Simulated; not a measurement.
Reactions of FH5SSi2, SMILES `F[SiH]([SiH3])S`.

Calculated with an electronic-structure code (gas phase, PBE0-D4/def2-TZVP geometries, no zero-point term in ΔE). CCSD(T)/CBS is the MP2 limit (def2-TZVPP, def2-QZVPP) plus CCSD(T) − MP2 in def2-TZVPP, frozen cores. This one scheme is used for every species. Functionals use def2-TZVPP. B3LYP here is the variant with VWN-RPA as its local correlation; programs differ in this. One conformer a species, not always the lowest. Close contacts that the SMILES don't draw, and that count in the energies: H···Al 2.00 Å in `N[SiH2][AlH][S][SiH3]`.

| reaction | CCSD(T)/CBS(def2) (kJ/mol) |
| --- | --- |
| `F[SiH]([SiH3])S` + `CF` → `FC[SiH](F)S` + SiH₄ | ? |
| `F[SiH]([SiH3])S` + CH₄ → `C[SiH](F)S` + SiH₄ | ? |
| `F[SiH]([SiH3])S` + `C[SiH3]` → `F[SiH]([SiH3])C[SiH3]` + H₂S | 57 |
| `F[SiH]([SiH3])S` + `N[SiH2][AlH][S][SiH3]` → `N[SiH2][SiH](F)S` + `[SiH3][AlH][S][SiH3]` | -9 |
| `F[SiH]([SiH3])S` + `FB(F)N[SiH3]` → `F[SiH2][SiH](F)S` + `FBN[SiH3]` | 20 |
| `F[SiH]([SiH3])S` + `BN[SiH3]` → `BN[SiH]([SiH3])S` + `F[SiH3]` | -6 |
| `F[SiH]([SiH3])S` + `CB(O)S` → `CB(O)[SiH3]` + `F[SiH](S)S` | 28 |

Q: Fill in the missing values. (Estimate.)

A: Computed: `F[SiH]([SiH3])S` + `CF` → `FC[SiH](F)S` + SiH₄: +11.8 kJ/mol; `F[SiH]([SiH3])S` + CH₄ → `C[SiH](F)S` + SiH₄: -8.5 kJ/mol.

Largest T1 diagnostic: 0.013, for `CB(O)[SiH3]`.

Wall-clock times of runs on species here (3 to 14 atoms): PBE0-D4/def2-TZVPP single point (21 runs), 0.25 to 4.3 s each on 2 to 4 threads, plus one NVIDIA H100 GPU for one of the runs; PBE0-D4/def2-TZVP vibrational analysis (17 runs), 1.7 s to 3.1 min each on 2 to 4 threads. They ran on various AMD EPYC, Arm Neoverse and Intel Xeon processors (where recorded). Some hosts and some GPUs were shared, and the program was a development build.
